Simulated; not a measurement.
A set of 12 reactions (group exchange), with CCSD(T)/CBS values in kJ/mol:

| reaction | ΔE |
| --- | --- |
| `[NH2][Ga]([NH2])[SH]` + CH₄ → `[CH3][Ga]([NH2])[SH]` + NH₃ | 40.0 |
| `CS[S][GeH3]` + `C[SiH2]F` → `F[SiH2][CH2][GeH3]` + `CSS` | 54.9 |
| `CC[O][Zr]([OH])([O]CC)[O]CC` + `FC(Cl)Cl` → `CC[O][Zr]([Cl])([O]CC)[O]CC` + `OC(F)Cl` | -86.1 |
| `COB(F)Cl` + BH₃ → `BB(Cl)OC` + H–F | 145.7 |
| `F[Si](F)(Cl)S[SiH2]Cl` + `CO[SiH3]` → `CO[SiH2][SiH2]Cl` + `F[Si](F)(S)Cl` | 70.6 |
| `OP[SiH2][SiH3]` + `OC(O)O` → `OC(O)[SiH2][SiH3]` + `OPO` | -25.6 |
| `O=CCB(F)F` + `ClC1CO1` → `FB(F)C1CO1` + `O=CCCl` | 19.9 |
| `C#CC[SeH]` + `[AlH2][CH2]Cl` → `Cl[CH2][AlH][SeH]` + `C#CC` | -193.8 |
| `[CH3][AlH][CH2][TeH]` + `NBO` → `NB(O)[TeH]` + `[CH3][AlH][CH3]` | -33.3 |
| `[CH3][Al]([F])[C]#N` + `CC=O` → `C[C](=O)[Al]([CH3])[F]` + `C#N` | 97.3 |
| `[OH][Sn]([OH])([Cl])[Cl]` + CH₄ → `[CH3][Sn]([OH])([Cl])[Cl]` + H₂O | 14.9 |
| `CB(F)BC=N` + CH₄ → `CBB(C)F` + `C=N` | 4.9 |

Gas-phase electronic energies from the program, PBE0-D4/def2-TZVP geometries. CCSD(T)/CBS adds triple-zeta CCSD(T) − MP2 to the extrapolated MP2 energy (def2 sets, frozen cores). This one scheme is used for every species. DFT in def2-TZVPP. B3LYP here is the variant with VWN-RPA as its local correlation; programs differ in this. def2 core potentials past Kr. For Ga, Ge, Se, Sn, Te, Zr outer-core shells are correlated without core-valence functions, which leaves a few kJ/mol of doubt a bond. Scalar relativity is left out up to krypton. One conformer a species, not always the lowest. Close contacts that the SMILES don't draw, and that count in the energies: Te···Al 2.86 Å in `[CH3][AlH][CH2][TeH]`.

(1) Give the mean, mean absolute and largest difference (level minus CCSD(T)/CBS, kJ/mol) for: PBE-D4, PBE0-D4, B3LYP-D4, B2PLYP, PBE, r2SCAN, B3LYP, HF/def2-TZVPP, MP2/def2-TZVPP, SCS-MP2/def2-TZVPP, CCSD/def2-TZVPP, HF/def2-QZVPP, MP2/CBS(def2), CCSD/CBS(def2). (Best estimate.)

The largest T1 diagnostic in the set is 0.015, for `CC[O][Zr]([Cl])([O]CC)[O]CC` (customary mark 0.02).

CCSD(T)/CBS is a level of theory with its own doubt, and the functionals carry their triple-zeta basis error, so these figures describe this set and don't rank the functionals.

## Answers

(1) The calculation gave: 
```tsv
level	mean	mean absolute	largest
PBE-D4	-0.2	6.5	-11.3
PBE0-D4	-0.6	4.8	13.4
B3LYP-D4	1.6	3.8	7.3
B2PLYP	1.6	4.5	10.6
PBE	-0.6	6.8	-15.4
r2SCAN	2.0	5.7	-10.5
B3LYP	0.8	5.2	-11.0
HF/def2-TZVPP	2.6	12.2	33.3
MP2/def2-TZVPP	1.6	3.5	9.2
SCS-MP2/def2-TZVPP	2.4	4.5	11.6
CCSD/def2-TZVPP	0.0	4.0	8.2
HF/def2-QZVPP	2.8	12.1	33.4
MP2/CBS(def2)	1.2	3.1	12.0
CCSD/CBS(def2)	-0.4	1.6	-3.9
```

Wall times of runs on species here (2 to 27 atoms): PBE-D4/def2-TZVPP single point (46 runs), 0.2 to 6.5 s each on 2 to 11 threads, plus one NVIDIA H100 GPU for 3 of the runs; B3LYP-D4/def2-TZVPP single point (46 runs), 0.25 to 11 s each on 2 to 11 threads, plus one NVIDIA H100 GPU for 3 of the runs; PBE0-D4/def2-TZVP relaxation (46 runs), 0.76 to 85 s each on 2 to 11 threads, plus one NVIDIA H100 GPU for 4 of the runs; PBE0-D4/def2-TZVP vibrational analysis (33 runs), 0.8 s to 5.1 min each on 2 to 4 threads, plus one NVIDIA H100 GPU for one of the runs. They ran on various AMD EPYC, Arm Neoverse and Intel Xeon processors (where recorded). Some hosts and some GPUs were shared, and the program was a development build.
